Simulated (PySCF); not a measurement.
Nuclear repulsion and electron count by hand

System: P2 (SMILES P#P), singlet, at a GFN2-xTB geometry. Level: CCSD(T)/def2-SVPD (PySCF). Sums are taken with unrounded values, so a last digit can differ.

Coordinates (Å):

```
atom        x        y         z
----  -------  -------  --------
P1    0.00000  0.00000  -0.96048
P2    0.00000  0.00000   0.96048
```

Q: Work out the nuclear repulsion energy and the numbers of alpha and beta electrons.

A: In atomic units each pair adds Z_i Z_j / r_ij, with r in bohr (1 bohr = 0.529177 Å).
| pair | r (Å) | r (bohr) | Z_i Z_j | term (Eh) |
|---|---|---|---|---|
| P1-P2 | 1.9210 | 3.6301 | 225 | 61.9817 |
The sum is 61.9817 Eh; PySCF gives 61.9817 Eh. The atomic numbers add up to 30, so at charge +0 there are 30 electrons; multiplicity 1 means 0 unpaired, so 15 alpha and 15 beta.
